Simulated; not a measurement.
Input (PBE0/STO-3G):

Input:
```yaml
crystal:
  periodic: [false, false, false]
  atoms:
    - {symbol: B, position_ang: [-0.00000000, -0.00000000, -0.19866434]}
    - {symbol: H, position_ang: [0.00000000, 0.00000000, 0.99332168]}
basis:
  gaussian:
    orbitals: STO-3G
hamiltonian:
  xc: {name: PBE0}
magnetization: {spin_polarized: true, initial_magnetization: 2}
```

Output:

```
Functional definition: PBE0
integrals: 0.00 GiB planned
72 factors; integrals over basis functions are off by at most 9.2e-7 eV
mean field: 0.04 GiB planned
mean field evaluation 1: about -675.8635 eV, gradient 3.1e0 eV
mean field evaluation 2: about -676.0817 eV, gradient 9.5e-1 eV
mean field evaluation 4: about -676.1024 eV, gradient 8.4e-2 eV
mean field evaluation 8: about -676.0910 eV, gradient 4.6e-4 eV
mean field -676.09100144 eV, -24.8458860319 hartree, gradient 3.1e-5 eV, S^2 2.000104; 0 other end points of the search recorded, 0 dependent functions left out
reference -676.09101099 eV, -24.8458863829 hartree; 4, 2 occupied and 2, 4 virtual orbitals, 72 factors
Total energy: -676.09101099 eV, -24.8458863829 hartree
```

This is an excited triplet: at this geometry the singlet lies 1.31 eV lower at CCSD(T)/CBS(aug-cc-pVTZ,aug-cc-pVQZ).
